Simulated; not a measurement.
Reactions of C₂H₇BrGe (`C[CH]([GeH3])Br`).

Isolated molecules relaxed with PBE0-D4/def2-TZVP; ΔE leaves out vibrations. CBS: MP2 limit from def2 TZ/QZ plus the TZ coupled-cluster correction, frozen cores. This one scheme is used for every species, atoms too. Functionals use def2-TZVPP. B3LYP here is the variant with VWN-RPA as its local correlation; programs differ in this. Open shells (•) are unrestricted, without spin–orbit coupling. Spin–orbit coupling would lower the free atoms: a little for C; clearly for Br, Ge. Bonds to Br, Ge are less sure, by a few kJ/mol each and by 10 to 20 or more in all where they break to atoms, as the def2 sets lack core-valence functions. Scalar relativity is left out up to krypton. Each species was taken in one conformer, which may not be the lowest.

| reaction | B3LYP-D4 (kcal/mol) |
| --- | --- |
| `C[CH]([GeH3])Br` + H–F → `F[CH]([GeH3])Br` + CH₄ | 9.8 |
| `C[CH]([GeH3])Br` + `B[SiH2]O` → `O[SiH2][BH][GeH3]` + `CCBr` | -6.7 |
| `C[CH]([GeH3])Br` → `CCBr` + `[GeH2]` | 30.8 |
| `C[CH]([GeH3])Br` → Br• + 2 C• + Ge• + 7 H• | 854.8 |
| `C[CH]([GeH3])Br` + `[NH2][GeH2][F]` → `[F][GeH2][NH][GeH3]` + `CCBr` | -7.2 |
| `C[CH]([GeH3])Br` + H₂ → `CCBr` + GeH₄ | -11.1 |
| `C[CH]([GeH3])Br` + `CBF` → `FB[CH2][GeH3]` + `CCBr` | -4.4 |
| `C[CH]([GeH3])Br` + CH₄ → `[CH3][GeH3]` + `CCBr` | -0.6 |
| `C[CH]([GeH3])Br` → `[CH3][GeH2][CH2]Br` | -6.8 |
| `C[CH]([GeH3])Br` + H₂ → `C[CH2][GeH3]` + HBr | -16.5 |

(1) Give the CCSD(T)/CBS values in the same order. (Estimate.)

Largest T1 diagnostic: 0.013, for `O[SiH2][BH][GeH3]`.

Results:

(1) The calculation gave: 15.3, -5.4, 36.5, 862.6, -6.2, -8.7, -3.8, 0.3, -6.7, -15.7 kcal/mol.

Wall times of runs on species here (2 to 11 atoms): PBE0-D4/def2-TZVPP single point (18 runs), 0.05 to 7.5 s each on 2 to 4 threads; PBE0-D4/def2-TZVP vibrational analysis (15 runs), 0.15 s to 2.4 min each on 2 to 4 threads, plus one NVIDIA H100 GPU for one of the runs. They ran on various AMD EPYC and Arm Neoverse processors (where recorded). Some hosts and some GPUs were shared, and the program was a development build.
